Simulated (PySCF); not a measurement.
From one molecule to another.

First species: C5H4F3NO.
SMILES: `NC(C#CCC(F)(F)F)=O`

Second species: dichlorosilane, Cl2H2Si.
SMILES: `Cl[SiH2]Cl`

Levels: B3LYP/def2-SVPD for dipole moment, HOMO energy, LUMO energy, HOMO–LUMO gap, static isotropic polarisability and electronic spatial extent ⟨r²⟩ about the centre of nuclear charge; TDDFT B3LYP/def2-SVPD for lowest singlet excitation; TDA B3LYP/def2-SVPD for lowest triplet excitation (Tamm–Dancoff); GFN2-xTB for rotational constant A and rotational constant C. Geometries: GFN2-xTB. Each structure is a single optimised conformer of the isolated species, non-relativistic unless stated. Electronic properties by PySCF.

Dipoles, sizes and rotational constants follow the conformer. The torsions of the flexible species, by atom-mapped SMILES:
- `[NH2:1][C:2](=[O:3])[C:4]#[C:5][CH2:6][C:7]([F:8])([F:9])[F:10]`: C5–C6–C7–F8 60°, H–N1–C2–O3 180°, H–N1–C2–O3 0°

Problem. Which of the two has the higher rotational constant C, and by how much?

Solution. The second: 2.290 GHz against 0.510 GHz, a difference of 1.780 GHz.

Problem. Which of the two has the higher static isotropic polarisability, and by how much?

Solution. The first: 75.4 au against 52.6 au, a difference of 22.8 au.

Problem. Which has the higher dipole moment?

Solution. The first: 1.86 D against 1.16 D, a difference of 0.70 D.

Problem. Which has the higher HOMO–LUMO gap?

Solution. The second: 8.67 eV against 6.39 eV, a difference of 2.28 eV.

Problem. Which has the higher T1 energy?

Solution. The second: 7.19 eV against 4.44 eV, a difference of 2.75 eV.

Problem. Which of the two has the higher ⟨r²⟩, and by how much?

Solution. The first: 2011 bohr² against 492 bohr², a difference of 1519 bohr².

Problem. Which has the higher S1 energy?

Solution. The second: 7.49 eV against 4.85 eV, a difference of 2.64 eV.

Problem. Which of the two has the higher rotational constant A, and by how much?

Solution. The second: 14.426 GHz against 3.433 GHz, a difference of 10.993 GHz.

On the first: S1 lies 1.54 eV below the HOMO–LUMO gap; its leading configuration is HOMO→LUMO, weight 0.99.

On the second: No computed singlet falls in the visible range (750 to 380 nm, 1.65 to 3.26 eV); S1 lies 4.23 eV above its blue end. The dipole matches unit charges of opposite sign 0.24 Å apart (1 e·Å = 4.8032 D).

Run times: of two timed runs behind this (TDDFT B3LYP/def2-SVPD; inputs of 5 to 14 atoms), the shorter took 3 s of wall time and the longer 84 s, on one thread (processor not recorded).
